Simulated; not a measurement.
Relaxation of CH7BN2O (12 atoms, charge 0, multiplicity 1), to a largest force component of 0.015 eV/Å in at most 40 steps.

Level of theory: RKS BHLYP/def2-SVP.

```xyz
12
Properties=species:S:1:pos:R:3:forces:R:3
N -1.066 1.859 1.044 1.34 -1.18 -2.43
B -0.904 0.398 1.150 -0.42 0.58 -3.02
O -0.871 -0.440 -0.071 2.44 1.87 2.36
C 0.582 -0.545 -0.466 -3.40 -1.60 -0.53
N 0.574 -1.398 -1.673 0.81 0.39 1.48
H -0.266 2.378 1.430 -1.00 -0.26 0.35
H -1.113 2.144 0.020 -0.08 -0.51 1.94
H -0.778 -0.080 2.212 0.23 -0.41 0.63
H 0.934 0.462 -0.676 0.35 -0.01 -0.20
H 1.133 -1.024 0.361 -0.05 0.43 0.02
H 1.565 -1.461 -1.922 -0.48 -0.26 -0.28
H 0.286 -2.348 -1.375 0.27 0.96 -0.32
```

**Question.** Where does it end, and by what steps?

**Answer.** It did not converge within its limit. After 39 steps the energy has fallen by 1.589 eV; H6 moved furthest, 1.79 Å.

| step | energy less start (eV) | largest force component (eV/Å) | accepted |
| --- | --- | --- | --- |
| 0 | 0.0000 | 3.404 | yes |
| 2 | -0.9191 | 1.534 | yes |
| 4 | -1.1953 | 0.568 | yes |
| 6 | -1.4130 | 0.430 | yes |
| 8 | -1.5318 | 0.278 | yes |
| 10 | -1.5462 | 0.158 | yes |
| 12 | -1.5558 | 0.159 | yes |
| 14 | -1.5621 | 0.174 | yes |
| 16 | -1.5655 | 0.064 | yes |
| 18 | -1.5670 | 0.093 | yes |
| 20 | -1.5682 | 0.049 | yes |
| 22 | -1.5695 | 0.135 | yes |
| 24 | -1.5705 | 0.064 | yes |
| 26 | -1.5717 | 0.030 | yes |
| 28 | -1.5723 | 0.016 | yes |
| 30 | -1.5726 | 0.030 | yes |
| 32 | -1.5728 | 0.109 | no |
| 34 | -1.5740 | 0.023 | yes |
| 36 | -1.5747 | 0.358 | yes |
| 38 | -1.5888 | 0.178 | yes |
| 39 | -1.5576 | 1.386 | no |

```xyz
12
Properties=species:S:1:pos:R:3
N -1.294 1.824 0.954
B -0.529 0.666 0.811
O 0.421 0.610 -0.155
C 1.074 -0.593 -0.457
N 0.251 -1.504 -1.183
H -1.982 1.938 1.673
H -1.189 2.613 0.340
H -0.700 -0.255 1.569
H 1.972 -0.309 -1.018
H 1.401 -1.071 0.474
H 0.422 -1.541 -2.174
H 0.229 -2.434 -0.799
```

The run took 110 s on 2 threads of Arm Neoverse V1 (shared host), peak memory 0.22 GiB.
